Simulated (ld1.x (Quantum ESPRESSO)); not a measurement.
# Building the RRKJ potential for Xe (PBE, scalar-relativistic).

| Quantity | Value |
| --- | --- |
| Element | xenon (Xe) |
| Generator | ld1.x (Quantum ESPRESSO) 7.5 |
| Type | norm-conserving RRKJ (Kleinman–Bylander form) |
| Functional | PBE |
| Relativity | scalar-relativistic |
| Frozen core | [Kr] 4d10 |
| Valence charge | 8 |
| Reference configuration | 5s2 5p4 (charge +2) |
| Partial waves | 5s (bound): rc 1.30 bohr; 5d channel at 0.25 Ry: rc 1.65 bohr; 5p (bound): rc 1.65 bohr |
| Local potential | the p channel |
| Core correction | Bessel-smoothed model core, default radius (core density twice the valence density) |
| rho0 | 0.001 |

Task: Is a potential produced?

Result: No. ld1.x (Quantum ESPRESSO) 7.5 stopped with "compute_chi: n is too large": the Bessel-function wave could not be built (negative determinant in compute_phi), and the routine for χ then failed on it.

The run behind this lasted 0.13 s of wall time on one thread (processor not recorded).
